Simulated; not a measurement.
Frontier orbitals of C$_{5}$HF$_{7}$O$_{2}$Zn (`[F][Zn-]1[O]C(C(F)(F)F)=CC(C(F)(F)F)=[O+]1`).

Z-matrix (Å, degrees):
```
C
F 1 1.330
C 1 1.539 2 109.7
F 1 1.330 2 108.5 3 119.9
F 1 1.331 2 108.2 3 -122.9
C 3 1.391 1 118.9 2 -120.1
O 3 1.256 1 113.0 2 59.9
C 6 1.391 3 122.2 1 180.0
H 6 1.078 3 118.9 1 -0.0
Zn 7 1.940 3 123.7 1 -180.0
C 8 1.539 6 118.9 3 -180.0
O 8 1.256 6 128.1 3 0.0
F 10 1.760 7 133.0 3 180.0
F 11 1.331 8 112.4 6 0.0
F 11 1.330 8 109.7 6 -120.4
F 11 1.330 8 109.7 6 120.4
```

The species carries charge 0 and has multiplicity 1. For Zn the d shell is correlated and the shells below it are frozen. Scalar relativity is left out up to krypton. All single points use the PBE0-D4/def2-TZVP geometry. Basis def2-TZVPP.

```csv
functional,HOMO (eV),LUMO (eV),gap (eV)
PBE,-7.44,-4.22,3.22
revPBE,-7.32,-4.08,3.24
PBE0,-8.71,-3.44,5.27
B3LYP,-8.52,-3.65,4.87
CAM-B3LYP,-10.01,-2.39,7.62
ωB97M-V,-10.81,-1.31,9.50
```

Against PBE, PBE0 changes HOMO and LUMO by −1.28 and +0.77 eV, ωB97M-V by −3.37 and +2.90 eV. A gap of 3.22 eV thus becomes 9.50 eV for the same molecule, so an orbital gap means little without its functional.

B3LYP here is the variant with VWN-RPA as its local correlation; programs differ in this.

Wall times of runs on this molecule (16 atoms): PBE0-D4/def2-TZVPP single point, 3 s; B97M-V/def2-TZVPP single point, 4.9 s; wB97M-V/def2-TZVPP single point, 5.5 s; PBE0-D4/def2-TZVP relaxation, 77 s; PBE0-D4/def2-TZVP vibrational analysis, 2.5 min. They ran on one NVIDIA H100 GPU, with 11 threads (processor not recorded). The program was a development build.
